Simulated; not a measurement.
`[Cl][Ga-]1([Cl])[O]C=CC=[O+]1` + HCl → gallium trichloride + `O=C/C=C\O` at 600 K and 1 bar (ligand exchange at a Ga–O bond).

Computed with an electronic-structure code on PBE0-D4/def2-TZVP structures; ΔE is electronic, products minus reactants. CBS: MP2 limit from def2 TZ/QZ plus the TZ coupled-cluster correction, frozen cores. This one scheme is used for every species. For Ga outer-core shells are correlated without core-valence functions, which leaves a few kJ/mol of doubt a bond. Scalar relativity is left out up to krypton. One conformer a species, not always the lowest.

```tsv
species	CCSD(T)/CBS energy (Eh)	H − E (kJ/mol)	S (J/(mol·K))
`[Cl][Ga-]1([Cl])[O]C=CC=[O+]1`	-3109.96110	235.8	513.8
HCl	-460.38127	35.4	207.2
`[Cl][Ga]([Cl])[Cl]`	-3303.43734	51.4	380.5
`O=C/C=C\O`	-266.88308	222.3	356.1
```

H − E and S are ideal-gas, rigid-rotor, harmonic terms from PBE0-D4/def2-TZVP, for one conformer and one mirror image of each species. 1 Eh = 2625.50 kJ/mol, R = 8.31446 J/(mol·K).

Q: By hand: ΔE, ΔH, ΔS and ΔG.

A: ΔE = (-3303.43734) + (-266.88308) − (-3109.96110) − (-460.38127) = 0.02195 Eh = 57.6 kJ/mol. Δ(H − E) = 51.4 + 222.3 − 235.8 − 35.4 = 2.5, so ΔH = 60.1 kJ/mol. ΔS = 380.5 + 356.1 − 513.8 − 207.2 = 15.6 J/(mol·K). ΔG = 60.1 − 600 × (15.6)/1000 = 50.7 kJ/mol.

Q: By hand: the equilibrium constant, and the temperature at which ΔG would vanish if ΔH and ΔS stayed fixed.

A: log₁₀ K = −ΔG/(RT ln 10) = -4.4. ΔG = 0 at ΔH/ΔS = 3853 K, far beyond where these terms or the molecules hold.

ΔH outweighs TΔS. A doubt of 5 kJ/mol in ΔE shifts log₁₀ K by 0.4 here. Other conformers and mirror images would add mixing entropy, several J/(mol·K) or more a flexible species. Modes under 60 cm⁻¹, often nearly free rotors, make the harmonic entropy too high. These are equilibria of isolated gas molecules and say nothing of rates. Largest T1 diagnostic: 0.018 (customary marks: 0.02 for closed shells, 0.045 for open ones).

Wall-clock times of runs on species here (2 to 11 atoms): PBE0-D4/def2-TZVP relaxation (4 runs), 0.65 to 21 s each on 2 to 3 threads, plus one NVIDIA H100 GPU for one of the runs; PBE0-D4/def2-TZVP vibrational analysis (4 runs), 1.5 s to 3 min each on 2 to 3 threads, plus one NVIDIA H100 GPU for one of the runs. The processor wasn't recorded. Some GPUs were shared, and the program was a development build.
